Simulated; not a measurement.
Reactions of `[CH3][AlH][O][SiH3]`.

Gas-phase electronic energies from the program, PBE0-D4/def2-TZVP geometries. CCSD(T)/CBS is the MP2 limit (def2-TZVPP, def2-QZVPP) plus CCSD(T) − MP2 in def2-TZVPP, frozen cores. This one scheme is used for every species. DFT in def2-TZVPP. B3LYP here is the variant with VWN-RPA as its local correlation; programs differ in this. One conformer a species, not always the lowest.

```tsv
reaction	CCSD(T)/CBS(def2) (kJ/mol)
`[CH3][AlH][O][SiH3]` + `[SiH3]S` → `[CH3][AlH][S][SiH3]` + silanol	36
`[CH3][AlH][O][SiH3]` + H₂ → `[CH3][AlH2]` + silanol	152
`[CH3][AlH][O][SiH3]` + `CC(Cl)Cl` → `[SiH3]CC(Cl)Cl` + `[CH3][AlH][OH]`	118
`[CH3][AlH][O][SiH3]` + `N[SiH](N)O[SiH3]` → `[SiH3][O][AlH][O][SiH3]` + `C[SiH](N)N`	?
`[CH3][AlH][O][SiH3]` + `N=C=O` → `[CH3][AlH][N]=C=O` + silanol	13
`[CH3][AlH][O][SiH3]` + `B1[NH][AlH][SiH2]1` → `C[N]1B[SiH2][AlH]1` + `[AlH2][O][SiH3]`	?
`[CH3][AlH][O][SiH3]` + `CBCO` → `CBCOC` + `[AlH2][O][SiH3]`	82
```

(1) Fill in the missing values. (An estimate is asked.)

Largest T1 diagnostic: 0.018, for `N=C=O`.

## Answers

(1) The program gave: `[CH3][AlH][O][SiH3]` + `N[SiH](N)O[SiH3]` → `[SiH3][O][AlH][O][SiH3]` + `C[SiH](N)N`: -29.4 kJ/mol; `[CH3][AlH][O][SiH3]` + `B1[NH][AlH][SiH2]1` → `C[N]1B[SiH2][AlH]1` + `[AlH2][O][SiH3]`: +77.9 kJ/mol.

Wall-clock times of runs on species here: PBE0-D4/def2-TZVP vibrational analysis (15 runs), 0.15 s to 3.6 min each. They ran on 2 to 4 threads of various Arm Neoverse and Intel Xeon processors (where recorded). Some shared hosts; development build.
